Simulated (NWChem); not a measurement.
System: Ga2H6; SMILES of its parts [GaH3].[GaH3]

```xyz
8

Ga     1.2965     0.0274     0.0035
Ga    -1.2965    -0.0274     0.0035
H     -0.0248     1.1815     0.0074
H      1.9530     0.0408     1.4137
H      1.9435     0.0408    -1.4112
H      0.0248    -1.1815     0.0074
H     -1.9530    -0.0408     1.4137
H     -1.9435    -0.0408    -1.4112
```
Atoms are numbered in this order, from 1.

The geometry was optimised at PBE0/def2-SVP.

### Question
Give the principal values of the shielding tensors (ppm) of Ga1 from Hartree-Fock/6-31G* (spherical d), GIAO (NWChem), with their diamagnetic and paramagnetic parts as GIAO splits them.

### Answer
| atom | σ11 | σ22 | σ33 | isotropic | diamagnetic | paramagnetic |
|---|---|---|---|---|---|---|
| Ga1 | 1747.8 | 1763.4 | 1990.1 | 1833.8 | 2641.7 | -807.9 |
